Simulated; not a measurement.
Relaxation path of C2H11NSi2 (intended: SMILES NCC[SiH2][SiH3]) (positions of N1 and Si4 exchanged). Calculation: B3LYP (VWN5)/def2-TZVP, restricted.

SMILES: C(N)C[SiH2][SiH3]
```xyz
16

N      0.5704    -0.8799    -0.9445
C     -1.1376     0.8397     0.5331
C     -0.6358     0.5593    -0.8856
Si    -1.9270    -0.2805     1.0383
Si     2.4245    -0.3838     0.1997
H     -2.1875    -0.0651     2.0278
H     -2.8214    -0.3211     0.4973
H     -1.7618     1.7610     0.5218
H     -0.2742     1.0234     1.2088
H     -1.4947     0.3366    -1.5535
H     -0.1175     1.4608    -1.2749
H     -0.0569    -2.0806    -0.3728
H      0.9322    -1.1447    -2.3446
H      3.3767    -1.4992     0.0946
H      3.0277     0.8354    -0.3581
H      2.0831    -0.1614     1.6124
```
Charge 0, spin multiplicity 1.

Energy above the end point at the optimiser's evaluations (trial steps that it rejected included):

```
evaluation | kcal/mol
        1 | ############################## 425.80
        4 | ###### 79.12
        7 | #### 55.55
       10 | ## 29.99
       13 |  5.88
       16 |  1.22
       18 |  0.22
       21 |  0.04
       24 |  0.01
       27 |  0.00
       30 |  0.00
       33 |  0.00
```

Distances along the way (Å):

```csv
evaluation,N1–C2,N1–H6,N1–H7,C3–Si4
1,2.84,4.14,3.73,2.46
7,2.45,4.19,3.83,2.83
13,2.54,4.25,4.15,2.86
20,2.54,4.72,4.08,2.92
26,2.53,4.74,4.00,2.91
33,2.53,4.73,4.03,2.91
```

Outcome: it rearranges, SMILES [SiH3]CCN[SiH3]; minimum (C1). The intended structure (SMILES NCC[SiH2][SiH3]) lies 9.93 kcal/mol higher at this level.
